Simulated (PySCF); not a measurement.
Mean polarisability (bohr³) of eight silicon and germanium compounds: PBE beside HF, computed with PySCF for isolated molecules in the bases named; differences from unrounded values. The eight are the first of their class met in an unordered collection, after screening for sound electronic states; none was chosen by its value. Each molecule has one DFT geometry for both levels.

```csv
molecule,basis,HF
"CH7FN2Si, SMILES CN[Si@H](N)F",def2-TZVP,47.0
"Ge(F)2(OH)(NH2) (F2GeH3NO), SMILES [NH2][Ge]([OH])([F])[F]",def2-TZVP,32.3
"C₄H₇ClSi, SMILES C(=C[SiH2]C)=CCl",def2-TZVP,88.0
"Cl2GeH4OSi, SMILES O[Si](Cl)(Cl)[GeH3]",def2-TZVP,76.0
"C₄H₅NSi, SMILES C1(C#N)[SiH2]CC=1",def2-TZVP,71.7
"H₈N₂OSi₂, SMILES N[SiH2]N[SiH2]O",def2-TZVP,62.7
"CH5FO2Si2, SMILES F[Si@@]1(O)CO[SiH2]1",def2-TZVP,60.7
"2-(disilanyl)ethanol (C2H10OSi2), SMILES OCC[SiH2][SiH3]",def2-TZVP,80.7
```

Estimate the PBE values and say how PBE differs from HF over the set. (Estimate from the structure and the level; the computed values follow.)


| molecule | PBE | difference |
|---|---|---|
| CH7FN2Si, SMILES CN[Si@H](N)F | 54.1 | 7.2 |
| Ge(F)2(OH)(NH2) (F2GeH3NO), SMILES [NH2][Ge]([OH])([F])[F] | 38.9 | 6.6 |
| C₄H₇ClSi, SMILES C(=C[SiH2]C)=CCl | 95.2 | 7.2 |
| Cl2GeH4OSi, SMILES O[Si](Cl)(Cl)[GeH3] | 85.8 | 9.8 |
| C₄H₅NSi, SMILES C1(C#N)[SiH2]CC=1 | 78.1 | 6.5 |
| H₈N₂OSi₂, SMILES N[SiH2]N[SiH2]O | 73.4 | 10.7 |
| CH5FO2Si2, SMILES F[Si@@]1(O)CO[SiH2]1 | 70.5 | 9.7 |
| 2-(disilanyl)ethanol (C2H10OSi2), SMILES OCC[SiH2][SiH3] | 91.0 | 10.3 |
PBE lies below HF in 0 and above it in 8 of the eight; the mean signed difference is 8.5 and the largest 10.7 bohr³.
